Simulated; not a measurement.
Reaction (formal exchange of groups at the Si–Si bond): `C[SiH]([SiH3])CF` + `[NH2][GaH][SiH3]` → `[NH2][GaH][SiH2][SiH3]` + `C[SiH2]CF`

Computed with an electronic-structure code on PBE0-D4/def2-TZVP structures; ΔE is electronic, products minus reactants. CBS: MP2 limit from def2 TZ/QZ plus the TZ coupled-cluster correction, frozen cores. For Ga outer-core shells are correlated without core-valence functions, which leaves a few kJ/mol of doubt a bond. Scalar relativity is left out up to krypton. Each species was taken in one conformer, which may not be the lowest.

```tsv
level	ΔE (eV)
SCS-MP2/def2-QZVPP	-0.12
MP2/CBS(def2)	-0.12
```

What does CCSD(T)/CBS give? (Best estimate.)

Computed: -0.11 eV. The listed levels differ from it by -0.01, -0.01 eV.

Largest T1 diagnostic among the species: 0.015.

CCSD(T)/CBS has its own doubt, a few kJ/mol and more with outer-core shells, so smaller differences from it don't rank the levels.

Wall-clock times of runs on species here: PBE0-D4/def2-TZVP vibrational analysis (2 runs), 1.8 to 3.1 min each. They ran on 2 threads of Arm Neoverse V1 or Arm Neoverse V2. Shared hosts; development build.
